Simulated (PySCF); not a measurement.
**`InChI=1S/C6H10N2S/c1-6(2,3)5-4-7-8-9-5/h4H,1-3H3`**

Molfile (atoms numbered from 1):
```
C6H10N2S
     RDKit          3D

 19 19  0  0  0  0  0  0  0  0999 V2000
   -1.2369   -1.0265   -0.4814 C   0  0  0  0  0  0  0  0  0  0  0  0
   -0.4380    0.1522    0.0804 C   0  0  0  0  0  0  0  0  0  0  0  0
   -0.7966    1.4323   -0.6860 C   0  0  0  0  0  0  0  0  0  0  0  0
   -0.7626    0.3338    1.5691 C   0  0  0  0  0  0  0  0  0  0  0  0
    1.0294   -0.1010   -0.0656 C   0  0  0  0  0  0  0  0  0  0  0  0
    1.7092   -1.1723   -0.5976 C   0  0  0  0  0  0  0  0  0  0  0  0
    3.0418   -1.0372   -0.5532 N   0  0  0  0  0  0  0  0  0  0  0  0
    3.4505    0.0311   -0.0398 N   0  0  0  0  0  0  0  0  0  0  0  0
    2.2206    1.0241    0.4642 S   0  0  0  0  0  0  0  0  0  0  0  0
   -0.9973   -1.9433    0.0522 H   0  0  0  0  0  0  0  0  0  0  0  0
   -1.0214   -1.1689   -1.5378 H   0  0  0  0  0  0  0  0  0  0  0  0
   -2.3010   -0.8325   -0.3707 H   0  0  0  0  0  0  0  0  0  0  0  0
   -0.2723    2.2894   -0.2683 H   0  0  0  0  0  0  0  0  0  0  0  0
   -1.8661    1.6180   -0.6242 H   0  0  0  0  0  0  0  0  0  0  0  0
   -0.5231    1.3376   -1.7350 H   0  0  0  0  0  0  0  0  0  0  0  0
   -0.2348    1.1947    1.9740 H   0  0  0  0  0  0  0  0  0  0  0  0
   -1.8306    0.4885    1.7028 H   0  0  0  0  0  0  0  0  0  0  0  0
   -0.4686   -0.5487    2.1337 H   0  0  0  0  0  0  0  0  0  0  0  0
    1.2881   -2.0622   -1.0241 H   0  0  0  0  0  0  0  0  0  0  0  0
  1  2  1  0
  2  3  1  0
  2  4  1  0
  2  5  1  0
  5  6  2  0
  6  7  1  0
  7  8  2  0
  8  9  1  0
  9  5  1  0
  1 10  1  0
  1 11  1  0
  1 12  1  0
  3 13  1  0
  3 14  1  0
  3 15  1  0
  4 16  1  0
  4 17  1  0
  4 18  1  0
  6 19  1  0
M  END
```

Level of theory: GIAO B3LYP/pcSseg-1 magnetisability, rotational g tensor and spin-rotation constants, non-relativistic, gas phase (PySCF). Geometry: GFN2-xTB.

Question: Give the nuclear spin-rotation constants along the inertial axes (H = +C I·J) beside the isotropic shieldings.

Answer: Rotational constants 2.5929, 1.1065, 0.9336 GHz. A star marks the isotopologue with that one atom substituted, in its own axes.
```csv
atom,isotope,Caa (kHz),Cbb (kHz),Ccc (kHz),mean (kHz),σ (ppm)
N7,14N,0.772,0.395,0.062,0.409,-220.3
N8,14N,0.605,0.410,0.078,0.364,-195.3
H10,1H,-0.264,-0.082,-0.018,-0.121,30.2
H11,1H,-0.263,-0.082,-0.018,-0.121,30.2
H12,1H,0.084,-0.127,-0.112,-0.052,30.5
H13,1H,-0.234,0.005,-0.105,-0.112,30.3
H14,1H,0.085,-0.133,-0.105,-0.051,30.4
H15,1H,-0.266,-0.097,-0.007,-0.124,30.4
H16,1H,-0.233,0.004,-0.105,-0.111,30.3
H17,1H,0.085,-0.133,-0.105,-0.051,30.4
H18,1H,-0.267,-0.097,-0.007,-0.124,30.4
H19,1H,-0.200,0.111,-0.099,-0.062,23.5
C1,13C*,0.458,0.157,0.172,0.262,151.4
C2,13C*,0.461,0.212,0.153,0.275,144.8
C5,13C*,1.343,0.545,0.202,0.697,-6.0
C6,13C*,0.969,0.463,0.207,0.546,39.5
S9,33S*,1.172,0.770,0.369,0.770,-54.6
```
For the geometry as given, no vibrational averaging.

The PySCF run behind this (19 atoms in its input) took 39 s of wall time on one thread of Intel Xeon 6975P-C, with a peak memory of 0.96 GiB. The host was shared with other jobs.
